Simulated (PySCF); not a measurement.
Several orderings of computed values.

Species are written as SMILES; each is one conformer at its optimised geometry, gas phase, non-relativistic unless stated. Electronic properties by PySCF.

Dipoles, sizes and rotational constants follow the conformer. The torsions of the flexible species, by atom-mapped SMILES:
- `[CH:1]#[C:2][Si@H:3]([CH3:4])[n:5]1[cH:6][cH:7][cH:8][c:9]1[F:10]`: C2–Si3–N5–C6 -114°
- `[CH3:1]/[N:2]=[CH:3]/[CH2:4][OH:5]`: N2–C3–C4–O5 0°, H–O5–C4–C3 0°
- `[CH2:1]=[CH:2][C:3]([F:4])([F:5])[F:6]`: C1–C2–C3–F4 -4°
- `[CH3:1][CH:2]([CH3:3])[O:4][C@@H:5]1[CH2:6][C@@H:7]1[OH:8]`: C1–C2–O4–C5 69°, C2–O4–C5–C6 -95°, H–O8–C7–C6 -75°
- `[F:1]/[CH:2]=[CH:3]/[CH:4]([F:5])[F:6]`: C2–C3–C4–F5 -122°

The conformers of `CCCC1OCCO1` aren't listed.

Problem. Rank by static isotropic polarisability, highest first (CAM-B3LYP/def2-SVPD at PBE0-D3(BJ)/def2-SVP geometries).
A. `C#C[Si@H](C)n1cccc1F`
B. `[H][Ti]([Cl])([Cl])[Cl]`
C. `C/N=C/CO`
D. `C=CC(F)(F)F`
E. `C/C([SiH3])=C/F`
F. `[H][Al]([H])[SiH3]`
G. `FC1C[SiH2]C1`

Solution. A (109.0 au), B (79.6 au), E (66.0 au), F (63.9 au), G (61.7 au), C (52.4 au), D (40.0 au).

Problem. Give the two extremes of that set as polarisability volumes in Å³.

Solution. `C=CC(F)(F)F`: 5.93 Å³; `C#C[Si@H](C)n1cccc1F`: 16.16 Å³.

Problem. Rank by smallest rotational constant, highest first (PBE0-D3(BJ)/def2-SVP).
A. `C[C@@H]1[SiH2][C@H]1F`
B. `CC(C)O[C@@H]1C[C@@H]1O`
C. `C=CC(F)(F)F`
D. `C/C([SiH3])=C\F`
E. `C/C([SiH3])=C/F`

Solution. C (2.883 GHz), A (2.237 GHz), E (1.982 GHz), D (1.783 GHz), B (1.098 GHz).

Problem. Give the two extremes of that set in cm⁻¹.

Solution. `CC(C)O[C@@H]1C[C@@H]1O`: 0.0366 cm⁻¹; `C=CC(F)(F)F`: 0.0962 cm⁻¹.

Problem. Rank by lowest singlet excitation, lowest first (TDDFT CAM-B3LYP/def2-SVPD at PBE0-D3(BJ)/def2-SVP geometries).
A. `C[C@@H]1[SiH2][C@H]1F`
B. `CCCC1OCCO1`
C. `[H][Ti]([Cl])([Cl])[Cl]`
D. `C/N=C/CO`

Solution. C (3.73 eV), D (5.53 eV), A (6.25 eV), B (7.47 eV).

Problem. Give the two extremes of that set as wavelengths.

Solution. `[H][Ti]([Cl])([Cl])[Cl]`: 333 nm; `CCCC1OCCO1`: 166 nm.

Problem. Rank by vertical ionisation energy, lowest first (ΔSCF CAM-B3LYP/def2-SVPD at PBE0-D3(BJ)/def2-SVP geometries).
A. `C=CC(F)(F)F`
B. `C/N=C/CO`
C. `C/C([SiH3])=C/F`
D. `C#C[Si@H](C)n1cccc1F`
E. `FC1C[SiH2]C1`

Solution. D (8.10 eV), C (9.57 eV), B (10.28 eV), E (10.74 eV), A (11.36 eV).

Problem. Rank by dipole moment, lowest first (CAM-B3LYP/def2-SVPD at PBE0-D3(BJ)/def2-SVP geometries).
A. `[H][Ti]([Cl])([Cl])[Cl]`
B. `C#C[Si@H](C)N1C=CC=C1F`
C. `C=CC(F)(F)F`
D. `F/C=C/C(F)F`
E. `C/C([SiH3])=C\F`
F. `[SiH3][AlH2]`
G. `C/N=C/CO`
H. `C/C([SiH3])=C/F`

Solution. A (0.01 D), F (0.22 D), E (0.76 D), D (1.51 D), B (1.66 D), H (1.84 D), C (2.50 D), G (3.28 D).

Problem. By how much do the two ends of that ranking differ?

Solution. By 3.27 D, between `C/N=C/CO` and `[H][Ti]([Cl])([Cl])[Cl]`.

Problem. Rank by lowest triplet excitation (Tamm–Dancoff), highest first (TDA CAM-B3LYP/def2-SVPD at PBE0-D3(BJ)/def2-SVP geometries).
A. `C[C@@H]1[SiH2][C@H]1F`
B. `CCCC1OCCO1`
C. `FC1C[SiH2]C1`
D. `[H][Al]([H])[SiH3]`

Solution. B (7.25 eV), C (6.95 eV), A (4.85 eV), D (3.63 eV).

Problem. Give the two extremes of that set in kJ/mol.

Solution. `[H][Al]([H])[SiH3]`: 350 kJ/mol; `CCCC1OCCO1`: 700 kJ/mol.

Wall-clock times: PBE0-D3(BJ)/def2-SVP geometry optimisation (5 runs, 9 to 20 atoms), 21 s to 1.8 min each; TDDFT CAM-B3LYP/def2-SVPD (11 runs, 5 to 20 atoms), 4.1 s to 7.8 min each. They ran on one thread of various Arm Neoverse and Intel Xeon processors (where recorded). This isn't a like-for-like benchmark. Some hosts were shared, so the times are rough.
